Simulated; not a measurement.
Consider the redistribution: `N#[C][Sn]([F])([F])[F]` + `C[S][ZnH]` → `N#[C][SnH]([F])[F]` + `C[S][Zn][F]`.

Calculated with an electronic-structure code (gas phase, PBE0-D4/def2-TZVP geometries, no zero-point term in ΔE). CBS: MP2 limit from def2 TZ/QZ plus the TZ coupled-cluster correction, frozen cores. Elements past krypton have def2 core potentials. For Sn outer-core shells are correlated without core-valence functions, which leaves a few kJ/mol of doubt a bond. Scalar relativity is left out up to krypton. One conformer a species, not always the lowest.

| species | CCSD(T)/CBS(def2) energy (Eh) |
| --- | --- |
| `N#[C][Sn]([F])([F])[F]` | -606.22625 |
| `C[S][ZnH]` | -2216.62619 |
| `N#[C][SnH]([F])[F]` | -507.00240 |
| `C[S][Zn][F]` | -2315.86770 |

Q: Work out ΔE.

A: ΔE = (-507.00240) + (-2315.86770) − (-606.22625) − (-2216.62619) = -0.01766 Eh = -46.4 kJ/mol.

Q: What do rigid-rotor, harmonic-oscillator terms from PBE0-D4/def2-TZVP frequencies (298.15 K, 1 bar) make of the CCSD(T)/CBS value? (An estimate is asked.)

A: Computed: ΔZPE = +1.8 kJ/mol, ΔH = -45.0 kJ/mol, ΔS = 9 J/(mol·K), ΔG = -47.5 kJ/mol.

Largest T1 diagnostic among the species: 0.015.

From r2SCAN to r2SCAN0 (25 % exact exchange), in def2-TZVPP and without D4, ΔE moves by −4.1 kJ/mol. In def2-TZVPP, CCSD(T) changes the Hartree–Fock value by +7.0 kJ/mol (the triples alone add +3.1 kJ/mol) and MP2 by +6.0 kJ/mol. Leaving LDA and LC-ωPBE aside and taking each functional with its dispersion term where it has one, the values, not all of them listed here, spread over 12.9 kJ/mol, from BHLYP-D4 to B97M-V. LDA lies −3.8 kJ/mol from PBE without D4.

Wall times of runs on species here (6 to 7 atoms): LC-wPBE/def2-TZVPP single point (3 runs), 1.4 to 2.1 s each on 4 threads; BHLYP-D4/def2-TZVPP single point (4 runs), 1.5 to 3.2 s each on 2 to 4 threads; PBE0-D4/def2-TZVP relaxation (4 runs), 11 to 32 s each on 2 to 4 threads; CCSD(T)/def2-TZVPP single point (2 runs), 2.3 to 2.8 min each on 2 to 4 threads. They ran on Arm Neoverse V1 or Arm Neoverse V2 (where recorded). Some hosts were shared, so the times are rough. The program was a development build.
